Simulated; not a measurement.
CH$_{4}$AlBO. The species carries charge 0 and has multiplicity 1. The bonds changed during the relaxation, so this is another structure than the one it started from.

```xyz
8

B    -0.5555    0.4864   -0.4763
C     0.3100    1.5432    0.0717
O     1.0078    2.3109    0.5396
Al    0.2230   -1.2938    0.3803
H    -0.2881    0.3036   -1.6413
H    -1.7066    0.6483   -0.1738
H     1.6905   -1.4005    0.9872
H    -0.6811   -2.5980    0.3126
```

Problem. What are the harmonic wavenumbers in cm⁻¹ at PBE0-D4/def2-TZVP (finite differences of forces, unscaled)? (An estimate is asked.)

Solution. The program gave: 63, 101, 253, 380, 404, 475, 602, 617, 730, 781, 872, 937, 1100, 1898, 1917, 2186, 2503, 2594.

Problem. Is this a minimum?

Solution. Yes, all 18 modes are real.

Problem. Give the ideal-gas thermochemistry at 298.15 K and 1 bar (rigid rotor, harmonic oscillator; point group C1, symmetry number 1).

Solution. Zero-point energy 110.1 kJ/mol; H(298) − E = 129.3 kJ/mol; entropy 326.3 J/(mol·K), of which translation 161.8, rotation 106.1, vibration 58.3; G(298) − E = 32.0 kJ/mol. Modes under 100 cm⁻¹ are hindered rotations or soft bends, so the harmonic entropy is rough.

Problem. Rotational constants (cm⁻¹)?

Solution. 0.5384, 0.09905, 0.08575.

Wall-clock times of runs on this molecule (8 atoms): PBE0-D4/def2-TZVP relaxation, 29 s; PBE0-D4/def2-TZVP vibrational analysis, 97 s. They ran on 2 threads of Arm Neoverse V1. The hosts were shared, and the program was a development build.
